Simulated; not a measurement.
A set of 12 reactions (redistribution), with CCSD(T)/CBS values in kJ/mol:

```json
{"reaction": "`CC(Br)[TeH]` + `[SiH3][Al]1[CH2][O]1` → `[TeH][Al]1[CH2][O]1` + `CC([SiH3])Br`", "ΔE": "-130.4"}
{"reaction": "`C[NH][Ga]([F])[Cl]` + `FC=[Se]` → `[F][Ga]([F])[Cl]` + `CNC=[Se]`", "ΔE": "-127.6"}
{"reaction": "`[OH][GeH2][SiH](O)Cl` + `O[SiH](O)C[SiH](O)F` → `O[SiH](O)C[SiH](O)Cl` + `[OH][GeH2][SiH](O)F`", "ΔE": "11.3"}
{"reaction": "`[OH][GeH2][SiH](O)Cl` + `[OH][GeH2][C]1=CN1` → `O[SiH](Cl)C1=CN1` + `[OH][GeH2][GeH2][OH]`", "ΔE": "-27.7"}
{"reaction": "`[AlH2][O]C[SiH2]S` + `NC([SiH3])[SiH2]Cl` → `[AlH2][O]C[SiH2][SiH3]` + `NC(S)[SiH2]Cl`", "ΔE": "100.8"}
{"reaction": "`CB(O)[SiH2][AlH2]` + `FB(F)I` → `CB(O)[SiH2]I` + `F[B](F)[AlH2]`", "ΔE": "-4.2"}
{"reaction": "`[Cl][Zr]([Cl])([Cl])[SeH]` + `C[NH][Ti]([F])([F])[Cl]` → `C[NH][Zr]([Cl])([Cl])[Cl]` + `[F][Ti]([F])([Cl])[SeH]`", "ΔE": "16.7"}
{"reaction": "`[OH][Hf]([F])([F])[SeH]` + `[F][GaH2]` → `[GaH2][SeH]` + `[OH][Hf]([F])([F])[F]`", "ΔE": "-97.6"}
{"reaction": "`C=N[SiH](C)F` + `O[C]1(F)[CH2][GeH2]1` → `C=N[SiH](O)F` + `C[C]1(F)[CH2][GeH2]1`", "ΔE": "-131.2"}
{"reaction": "`[AlH2][O][SiH2][SiH3]` + `N[Si@H]1[GeH2][C@@H]1F` → `[NH2][AlH][O][SiH2][SiH3]` + `F[CH]1[SiH2][GeH2]1`", "ΔE": "-51.2"}
{"reaction": "`[AlH2][O][SiH2][SiH3]` + `N[CH]([AlH2])[SiH3]` → `NC([SiH3])[SiH3]` + `[AlH2][O][SiH2][AlH2]`", "ΔE": "11.0"}
{"reaction": "`F[SiH](F)N[SiH2]Cl` + `C=C[Si](O)(O)C=C` → `C=C[SiH](F)N[SiH2]Cl` + `C=C[Si](O)(O)F`", "ΔE": "-11.4"}
```

Computed with an electronic-structure code on PBE0-D4/def2-TZVP structures; ΔE is electronic, products minus reactants. CBS: MP2 limit from def2 TZ/QZ plus the TZ coupled-cluster correction, frozen cores. Functionals use def2-TZVPP. B3LYP here is the variant with VWN-RPA as its local correlation; programs differ in this. Elements past krypton have def2 core potentials. For Br, Ga, Ge, Hf, I, Se, Te, Ti, Zr outer-core shells are correlated without core-valence functions, which leaves a few kJ/mol of doubt a bond. Scalar relativity is left out up to krypton. Each species was taken in one conformer, which may not be the lowest.

**Question.** Give the mean, mean absolute and largest difference (level minus CCSD(T)/CBS, kJ/mol) for: PBE-D4, r2SCAN-D4, PBE0-D4, B3LYP-D4, ωB97X-V, ωB97M-V, B2PLYP, r2SCAN, PBE0, MP2/def2-TZVPP, CCSD(T)/def2-TZVPP, MP2/def2-QZVPP, SCS-MP2/def2-QZVPP, HF/CBS(def2). (An estimate is asked.)

**Answer.** The calculation gave: 
| level | mean | mean absolute | largest |
| --- | --- | --- | --- |
| PBE-D4 | 1.3 | 7.4 | 24.7 |
| r2SCAN-D4 | -0.4 | 5.5 | 13.3 |
| PBE0-D4 | -0.1 | 5.2 | 16.6 |
| B3LYP-D4 | -0.8 | 3.8 | 11.1 |
| ωB97X-V | -0.1 | 2.8 | 11.5 |
| ωB97M-V | 0.0 | 3.6 | 9.9 |
| B2PLYP | -0.9 | 3.2 | -8.7 |
| r2SCAN | -0.4 | 5.6 | 13.6 |
| PBE0 | 0.0 | 5.6 | 17.4 |
| MP2/def2-TZVPP | -0.3 | 4.1 | -11.6 |
| CCSD(T)/def2-TZVPP | 0.6 | 2.2 | 7.7 |
| MP2/def2-QZVPP | -0.8 | 3.7 | -10.7 |
| SCS-MP2/def2-QZVPP | -0.9 | 3.2 | -7.3 |
| HF/CBS(def2) | -4.6 | 7.1 | -23.0 |

The largest T1 diagnostic in the set is 0.024, for `[F][Ti]([F])([Cl])[SeH]` (customary mark 0.02).

CCSD(T)/CBS is a level of theory with its own doubt, and the functionals carry their triple-zeta basis error, so these figures describe this set and don't rank the functionals.

Wall times of runs on species here (4 to 15 atoms): PBE-D4/def2-TZVPP single point (46 runs), 1.2 to 11 s each on 2 to 4 threads, plus one NVIDIA H100 GPU for 6 of the runs; B3LYP-D4/def2-TZVPP single point (46 runs), 1.7 to 14 s each on 2 to 4 threads, plus one NVIDIA H100 GPU for 6 of the runs; CCSD(T)/def2-QZVPP single point (3 runs), 5 to 35 s each on one NVIDIA H100 GPU, with 2 threads; wB97M-V/def2-TZVPP single point (46 runs), 3.6 to 33 s each on 2 to 4 threads, plus one NVIDIA H100 GPU for 6 of the runs; PBE0-D4/def2-TZVP relaxation (46 runs), 7.5 s to 6.6 min each on 2 to 4 threads, plus one NVIDIA H100 GPU for 6 of the runs; PBE0-D4/def2-TZVP vibrational analysis (30 runs), 20 s to 5.1 min each on 2 to 4 threads, plus one NVIDIA H100 GPU for 2 of the runs. They ran on various AMD EPYC, Arm Neoverse and Intel Xeon processors (where recorded). Some hosts and some GPUs were shared, so the times are rough. The program was a development build.
